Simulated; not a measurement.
All-electron atom: Mt in [Rn] 5f14 6d7 7s2 (a chosen configuration; the ground configuration is not known). All-electron calculation, non-relativistic Kohn-Sham, SCAN, spin-unpolarised, spherical densities, point nucleus; meta-GGA in the generalised Kohn-Sham scheme; relativity is left out, which matters for an element this heavy. Program: a radial shooting solver on a logarithmic mesh with Libxc functionals.

Normalised radial functions P(r) = r R(r), r in bohr:

| r | 6d | 7s |
|---|---|---|
| 0.001965 | 0.0001 | 0.0239 |
| 0.002706 | 0.0001 | 0.0302 |
| 0.003727 | 0.0004 | 0.0367 |
| 0.005132 | 0.0009 | 0.0421 |
| 0.007068 | 0.0022 | 0.0441 |
| 0.009733 | 0.0052 | 0.0392 |
| 0.0134 | 0.0120 | 0.0233 |
| 0.01846 | 0.0261 | -0.0056 |
| 0.02562 | 0.0538 | -0.0432 |
| 0.03529 | 0.0986 | -0.0693 |
| 0.0486 | 0.1562 | -0.0557 |
| 0.06692 | 0.1977 | 0.0114 |
| 0.09216 | 0.1620 | 0.0878 |
| 0.1269 | 0.0015 | 0.0739 |
| 0.1748 | -0.2124 | -0.0572 |
| 0.2407 | -0.2473 | -0.1320 |
| 0.3341 | 0.0502 | 0.0235 |
| 0.4601 | 0.3774 | 0.1870 |
| 0.6337 | 0.2694 | 0.0347 |
| 0.8727 | -0.2648 | -0.2540 |
| 1.202 | -0.7318 | -0.2238 |
| 1.655 | -0.8095 | 0.1474 |
| 2.279 | -0.5929 | 0.5199 |
| 3.139 | -0.3172 | 0.6080 |
| 4.357 | -0.1219 | 0.4402 |
| 6 | -0.0309 | 0.2111 |
| 8.263 | -0.0044 | 0.0617 |
| 11.38 | -0.0004 | 0.0099 |

6d: eigenvalue -9.491 eV, 3 radial nodes at r = 0.127, 0.321, 0.757 bohr, <r> = 1.87 bohr, 90 % of the charge inside 2.85 bohr. 7s: eigenvalue -4.925 eV, 6 radial nodes at r = 0.0175, 0.0641, 0.155, 0.323, 0.657, 1.48 bohr, <r> = 3.49 bohr, 90 % of the charge inside 5.16 bohr.

Cost: the run behind this took 1.2 s on one thread (processor not recorded).
